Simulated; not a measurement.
Species: the radium ion Ra3+. Configuration: [Hg] 6p5. Method: scalar-relativistic Kohn-Sham, RPBE, spin-unpolarised, spherical densities, finite nucleus; Fermi nuclear charge, rms radius 5.7211 fm; computed with a radial shooting solver on a logarithmic mesh with Libxc functionals.

Unscreened Slater integrals over Kohn-Sham orbitals (cm^-1). Empty in this configuration: 7s.

| integral | value |
|---|---|
| F0(6p,6p) | 99021 |
| F2(6p,6p) | 54532 |
| F0(6p,6s) | 107480 |
| G1(6p,6s) | 67934 |
| F0(6p,5d) | 120300 |
| F2(6p,5d) | 40541 |
| G1(6p,5d) | 13015 |
| G3(6p,5d) | 12115 |
| F0(6p,5p) | 123210 |
| F2(6p,5p) | 33969 |
| G0(6p,5p) | 5876.0 |
| G2(6p,5p) | 8089.0 |
| F0(6p,7s) | 65235 |
| G1(6p,7s) | 7610.6 |
| F0(6s,6s) | 119810 |
| F0(6s,5d) | 140830 |
| G2(6s,5d) | 25855 |
| F0(6s,5p) | 145390 |
| G1(6s,5p) | 12443 |
| F0(6s,7s) | 67173 |
| G0(6s,7s) | 3608.8 |
| F0(5d,5d) | 198850 |
| F2(5d,5d) | 105420 |
| F4(5d,5d) | 71487 |
| F0(5d,5p) | 215680 |
| F2(5d,5p) | 112140 |
| G1(5d,5p) | 139030 |
| G3(5d,5p) | 87456 |
| F0(5d,7s) | 70807 |
| G2(5d,7s) | 3444.2 |
| F0(5p,5p) | 238800 |
| F2(5p,5p) | 129110 |
| F0(5p,7s) | 71699 |
| G1(5p,7s) | 2105.4 |
| F0(7s,7s) | 54823 |

Derived for the open shells (J is the average intra-shell exchange parameter used in DFT+U). 6p: J = F2/5 = 10910 cm^-1.

Timing: the run behind this took 0.24 s of wall time on one thread (processor not recorded).
